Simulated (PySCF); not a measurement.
Spinor energies of Ac⁶²⁺ (actinium, charge +62)

Start: [Ar] 3d9; 3d3/2 filled at m_j = -1/2, +1/2, +3/2; 3d5/2 filled at m_j = -5/2, -3/2, -1/2, +1/2, +3/2, +5/2. Calculated with PySCF 2.14 in an uncontracted even-tempered set (15 s from 20 bohr⁻², ratio 2.8; 13 p from 26 bohr⁻², ratio 2.8; 8 d from 26 bohr⁻², ratio 2.8; 3 f from 93 bohr⁻², ratio 3): generalised Hartree-Fock with the X2C-1e Hamiltonian and a Gaussian nucleus; one run each with spin-orbit coupling (SO) screened by Boettger's factors, then bare. This is a chosen level, not necessarily the ground level.

| spinor shell | electrons | ε, screened SO (eV) | ε, bare SO (eV) | weight of nominal j (bare SO) | rms radius, bare SO (bohr) |
| --- | --- | --- | --- | --- | --- |
| 1s1/2 | 2 | -111369.6 | -111366.7 | 1.000 | 0.0161 |
| 2s1/2 | 2 | -23894.4 | -23893.8 | 1.000 | 0.0648 |
| 2p1/2 | 2 | -23157.1 | -23229.5 | 1.000 | 0.0542 |
| 2p3/2 | 4 | -19888.8 | -19870.3 | 1.000 | 0.0635 |
| 3s1/2 | 2 | -8700.6 | -8700.4 | 1.000 | 0.162 |
| 3p1/2 | 2 | -8374.2 | -8391.5 | 1.000 | 0.154 |
| 3d3/2 | 3 | -7106.0 | -7119.6 | 1.000 | 0.147 |
| 3d5/2 | 6 | -6939.9 | -6931.9 | 1.000 | 0.151 |

(1) Where does 3p3/2 lie, and what is the 3p spin-orbit splitting (bare SO)?

```csv
quantity,screened SO,bare SO
E (hartree),-22290.17818,-22293.24534
M_J,3/2,3/2
⟨J²⟩,3.750,3.750
⟨L²⟩,6.142,6.151
⟨S²⟩,0.892,0.901
```

Each row is a mean over spinors that exchange with the open shell spreads, by up to 32.219 eV (3p1/2).

Breit and QED terms are absent; they matter most for the inner s and p1/2 levels.

Densities and radii are taken from the X2C orbitals without a picture-change correction, which distorts them close to the nucleus.

Answers

(1) At -7574.5 eV, 816.95 eV above 3p1/2.
